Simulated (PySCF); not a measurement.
Al(H)2(Me)(PH3) (CH₈AlP), SMILES P.[CH3][AlH2] (of its parts, which are bonded in the computed structure), neutral, multiplicity 1. The structure is a stationary point at B3LYP-D3(BJ)/def2-SVP.

The numbers are results of B3LYP-D3(BJ)/def2-SVP (PySCF), not measurements.

Harmonic wavenumbers (cm⁻¹): 88, 99, 113, 213, 223, 326, 402, 515, 562, 620, 717, 744, 779, 1004, 1119, 1121, 1215, 1434, 1436, 1863, 1873, 2439, 2459, 2464, 3007, 3085, 3097. Rotational constants (GHz): 10.58, 2.907, 2.451; symmetry number 1.

**Question.** Work out the zero-point energy and the ideal-gas rigid-rotor harmonic-oscillator thermochemistry at 298.15 K and 1 atm.

**Answer.** ZPE = ½ Σ hcν = ½ × 33017 cm⁻¹ = 47.20 kcal/mol. H − E(el) = 52.65 kcal/mol. Entropy in cal/(mol K): translation 38.98, rotation 25.86, vibration 19.17, total 84.01. G − E(el) = 27.60 kcal/mol. Cp = 27.39 cal/(mol K). Modes under 150 cm⁻¹ make the vibrational entropy uncertain.
